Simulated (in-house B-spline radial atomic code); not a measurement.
Successive ionisation energies of roentgenium; each step leads to the configuration of the next row (after the last: [Kr] 4d2). NIST's values go from ground level to ground level; the uncertainty of those that are theory runs from under 0.1 % in few-electron ions to several per cent in heavy many-electron ones. Computed with a radial B-spline atomic code at the basis-set limit: non-relativistic Hartree-Fock, average of the configuration, point nuclei.

For ions that NIST doesn't list, the configuration is carried over from the isoelectronic series.

This level leaves out relativity, spin-orbit splitting included, which matters for heavy ions.

```
  ion   configuration  ionisation energy (eV)  highest orbital  largest mean radius (bohr)
Rg54+  [Kr] 4d10 4f11                  3270.7               4f                     0.27712
Rg55+  [Kr] 4d10 4f10                  3364.6               4f                     0.27609
Rg56+   [Kr] 4d10 4f9                  3459.4               4f                     0.27506
Rg57+   [Kr] 4d10 4f8                       ?                ?                           ?
Rg58+   [Kr] 4d10 4f7                  3652.1               4f                     0.27301
Rg59+   [Kr] 4d10 4f6                  3749.9               4f                     0.27199
Rg60+   [Kr] 4d10 4f5                  3848.6               4f                     0.27097
Rg61+   [Kr] 4d10 4f4                  3948.4               4f                     0.26995
Rg62+   [Kr] 4d10 4f3                  4049.0               4f                     0.26894
Rg63+   [Kr] 4d10 4f2                       ?                ?                           ?
Rg64+   [Kr] 4d10 4f1                       ?                ?                           ?
Rg65+       [Kr] 4d10                  4729.6               4d                     0.26592
Rg66+        [Kr] 4d9                  4821.9               4d                     0.26511
Rg67+        [Kr] 4d8                  4914.8               4d                     0.26429
Rg68+        [Kr] 4d7                  5008.2               4d                     0.26349
Rg69+        [Kr] 4d6                  5102.3               4d                     0.26268
Rg70+        [Kr] 4d5                  5196.9               4d                     0.26189
Rg71+        [Kr] 4d4                  5292.1               4d                     0.26109
Rg72+        [Kr] 4d3                  5387.9               4d                      0.2603
```

Fill in the row of Rg57+.

ionisation energy (eV): 3555.3; highest orbital: 4f; largest mean radius (bohr): 0.27404.

Fill in the row of Rg63+.

ionisation energy (eV): 4150.7; highest orbital: 4f; largest mean radius (bohr): 0.26793.

Fill in the row of Rg64+.

ionisation energy (eV): 4253.3; highest orbital: 4f; largest mean radius (bohr): 0.26692.

Time and hardware: 20 timed runs behind this needed 0.04 to 0.09 s of wall time each (median 0.07 s), on one thread (processor not recorded).
